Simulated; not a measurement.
Values are calculated unless marked as measured or tabulated.
Exchange energies: the exact (Fock) value of the Kohn-Sham orbitals and density-functional approximations, as 100 (|E| - |E exact|)/|E exact|, negative where the magnitude is too small. Species: Nb39+ [He]; Es98+ 1s1. Code: a radial shooting solver on a logarithmic mesh with Libxc functionals. Model: non-relativistic Kohn-Sham, PBE, spin-polarised, spherical densities, point nucleus. Every spin shell is full or empty, so the densities are truly spherical. Functionals are evaluated on that one density, not self-consistently.

functional          Nb39+     Es98+
exact (hartree)  -25.3902  -30.9312
LDA                -14.21    -14.23
revPBE              -0.59     -0.63
AM05               -11.00    -11.02
B86b                -1.11     -1.15
G96                 -0.38     -0.41
EV93                +3.74     +3.69
TPSS                +0.02     0.00
Tao-Mo              +0.03     0.00

Timing: of two timed runs behind this, the shorter took 0.08 s of wall time and the longer 0.09 s, on one thread (processor not recorded).
